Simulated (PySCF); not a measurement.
A geometry optimisation on `Brc1cccc[o+]1`.

Computed with PBE0/def2-SVP geometry optimisation, gas phase (PySCF 2.14.0). Start geometry: GFN2-xTB. A driver script takes a list of jobs; this job's settings line and coordinates (Å) are shown.

Input:
```
{"job": {"xc": "PBE0", "basis": "def2-SVP", "grid": 1, "kind": "geom"}, "charge": 1, "multiplicity": 1}
Br     3.133028    -0.827984    -0.173242
C      1.332786    -0.376751    -0.076815
C      0.855986     0.928492     0.007512
C     -0.514883     1.117725     0.073821
C     -1.365117     0.001955     0.055224
C     -0.793851    -1.242024    -0.030534
O      0.512369    -1.405911    -0.093705
H      1.551851     1.753786     0.019456
H     -0.923699     2.116122     0.139330
H     -2.436830     0.111462     0.106396
H     -1.346215    -2.174202    -0.053407
```

Question: Estimate the output.

Answer: 
```
step   0  E = -2840.90734416  max force = 0.019127
step   1  E = -2840.90818130  max force = 0.007892
step   2  E = -2840.90858310  max force = 0.002560
step   3  E = -2840.90860632  max force = 0.002785
step   4  E = -2840.90862546  max force = 0.001480
step   5  E = -2840.90864375  max force = 0.000554
step   6  E = -2840.90864188  max force = 0.000622
step   7  E = -2840.90864498  max force = 0.000258
optimisation converged
```

Energies in Eh; «max force» is the largest Cartesian gradient component in Eh/bohr.

Question: Give the first gradient maximum in eV/Å.

Answer: With 1 Eh/bohr = 51.422 eV/Å, 0.984 eV/Å.

In short: final energy -2840.90864 Eh after 7 steps.

Question: Where do the atoms end?

Answer: 0.016 Å rms from the input after alignment:
```
atom  x, y, z in Å
Br1    3.0584   -0.8516   -0.5537
C2     1.3204   -0.3832   -0.2424
C3     0.8799    0.9114    0.0010
C4    -0.4792    1.1081    0.2202
C5    -1.3632    0.0161    0.1936
C6    -0.8408   -1.2243   -0.0523
O7     0.4615   -1.3852   -0.2589
H8     1.5975    1.7332    0.0143
H9    -0.8566    2.1163    0.4134
H10   -2.4355    0.1308    0.3610
H11   -1.3898   -2.1667   -0.1050
```

Hardware: an Intel Xeon Platinum 8488C with one thread, no GPU (shared host). Cost: 45 s, 0.60 GiB resident at most.
Labels such as C1 count atoms from 1, the log's own numbers from 0.
